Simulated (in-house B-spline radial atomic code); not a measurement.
A calculation on the magnesium ion Mg⁴⁺: its settings, and results tabulated from the run. Method: non-relativistic LDA PW92, spin-polarised, spherical fractional occupations, point nucleus. Calculated with an all-electron radial atomic-structure program (B-spline basis).

Command:
```bash
python run_scf.py task.json out
```
Settings:
```
Z                12
configuration    [He] 2s2 2p4
hamiltonian      nr
method           lda,pw
spin_polarised   True
```

Output (hartree, bohr):
```
 radial grid: 40 intervals, B-splines of order 8, outer radius 8.5106 bohr

 iter        energy (Eh)    residual
    1        -187.245569    4.89e-01
    2        -190.727431    2.21e-01
    3        -191.221463    7.55e-02
    4        -191.281472    2.47e-02
    5        -191.287340    8.79e-03
    6        -191.288383    7.16e-05
    7        -191.288383    5.40e-06
    8        -191.288383    1.13e-07

 total energy                      -191.28838
 kinetic                             190.8368
 electron-nucleus                   -434.4676
 Hartree                              65.5267
 exchange-correlation                -13.1842

 orbital      occ     eigenvalue          <r>       <r^2>       <1/r>     <1/r^3>       <r^4>       r_max
 1s up      1.000       -49.6608     0.131409   0.0232493     11.5415           -  0.00139857     0.08572
 1s down    1.000       -49.5389     0.131145    0.023149     11.5595           -  0.00138588     0.08563
 2s up      1.000        -5.9574     0.649508    0.500515     2.25248           -     0.44812       0.529
 2s down    1.000        -5.7454     0.657603    0.513798     2.22041           -    0.475281       0.533
 2p up      3.000        -4.8347     0.601535    0.449774     2.16634     31.6111    0.425147      0.4468
 2p down    1.000        -4.5993     0.613705    0.469729     2.13268     30.6335    0.468256      0.4525
```

Time and hardware: the calculation behind this took 0.05 s (wall time) on one thread (processor not recorded).
